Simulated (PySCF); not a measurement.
Here is a job for PySCF.
```python
from pyscf import gto, scf, dft

mol = gto.Mole()
mol.atom = '''
    I    -1.995948   -1.358900    0.001896
    Si    0.000000    0.000000   -0.000000
    I     2.173791   -1.047706   -0.085821
    I    -0.177843    2.406605    0.083926
'''
mol.basis = 'sto-3g'
mol.charge = 1
mol.spin = 0
mol.verbose = 4
mol.build()

mf = dft.RKS(mol)
mf.xc = 'pbe'
mf.grids.atom_grid = (99, 590)
mf.grids.prune = None
mf.kernel()
```

Problem. Predict the Mulliken (on the basis functions themselves) charges in atom order from PBE/STO-3G run with PySCF.

Solution. I1 0.20, Si2 0.39, I3 0.20, I4 0.20

Problem. What total energy does PBE/STO-3G give?

Solution. -20842.4912 Eh

Problem. What number of basis functions does PBE/STO-3G give?

Solution. 90

Problem. Predict the HOMO energy from PBE/STO-3G.

Solution. -9.83 eV

Problem. Predict the HOMO-LUMO gap from PBE/STO-3G.

Solution. 2.81 eV
